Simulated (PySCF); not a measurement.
# Simulated absorption spectrum

Compound: C5H7FSi.
SMILES: `C#C[Si@@H]1CC[C@H]1F`

Method used: TDDFT wB97X-D/def2-SVPD, vertical, gas phase, core orbitals frozen in the response in PySCF 2.14.0, density-fitted response routines. The structure is a single GFN2-xTB conformer in the gas phase; no vibrational or solvent corrections.

Each state is given a Gaussian of 0.25 eV full width at half maximum, with ε(max) = 2.175×10⁸ f / Δν̃ (Δν̃ the width in cm⁻¹). The width is an assumption, not a result. The curve ends short of the highest state used, and states not computed would add to its high-energy end.

λ (nm), ε (L mol⁻¹ cm⁻¹) and a bar:
```
    173.4      15896 ##############################
    174.8      10676 ####################
    176.3       5935 ###########
    177.7       4245 ########
    179.1       4601 #########
    180.5       5350 ##########
    181.9       5232 ##########
    183.3       4079 ########
    184.8       2424 #####
    186.2       1189 ##
    187.6        475 #
    189.0        167 
    190.4         93 
    191.8        169 
    193.2        418 #
    194.7        962 ##
    196.1       1775 ###
    197.5       2783 #####
    198.9       3715 #######
    200.3       4233 ########
    201.7       4138 ########
    203.2       3440 ######
    204.6       2532 #####
    206.0       1682 ###
    207.4       1053 ##
    208.8        655 #
    210.2        421 #
    211.7        268 #
    213.1        171 
    214.5        103 
    215.9         56 
    217.3         28 
    218.7         12 
    220.2          5 
    221.6          2 
    223.0          1
```

Question: Where are the band maxima, and which computed states make them?

Answer: 201 nm (6.18 eV), ε about 4300, made up of S2 (92%); 181 nm (6.85 eV), ε about 5400, made up of S4 (99%) (ε in L mol⁻¹ cm⁻¹; maxima over ε = 5, shares over 10%). At its high-energy end, 7.15 eV, the curve is still rising (ε about 16000, from S5 and S6). The states used: S1 5.94 eV (f 0.0026); S2 6.17 eV (f 0.037); S3 6.27 eV (f 0.0040); S4 6.84 eV (f 0.050); S5 7.20 eV (f 0.131); S6 7.22 eV (f 0.037); S7 7.45 eV (f 0.023); S8 7.75 eV (f 0.060).

Question: What would ε be at 6.85 eV, the highest of these maxima, with half the width (0.125 eV)?

Answer: About 10700 L mol⁻¹ cm⁻¹ against 5440, a factor of about 1.96; a lone state at its own centre would give exactly 2.

Question: On this curve, what absorbance would a 10⁻³ mol/L sample give at 222 nm over a 1 cm path?

Answer: 222 nm is 5.585 eV, where ε is about 1.2 L mol⁻¹ cm⁻¹, so A = ε c l ≈ 0.0012 (Beer–Lambert, with the gas-phase spectrum and the assumed width).

Question: Coming from long wavelengths, where does ε first pass 100 L mol⁻¹ cm⁻¹?

Answer: At about 215 nm (5.78 eV), 0.16 eV below S1.

Hardware: one thread, Arm Neoverse N1 (aarch64), shared host with 64 logical CPUs at a one-minute load of 49. Cost: 60 s of wall time, 0.86 GiB resident at most.
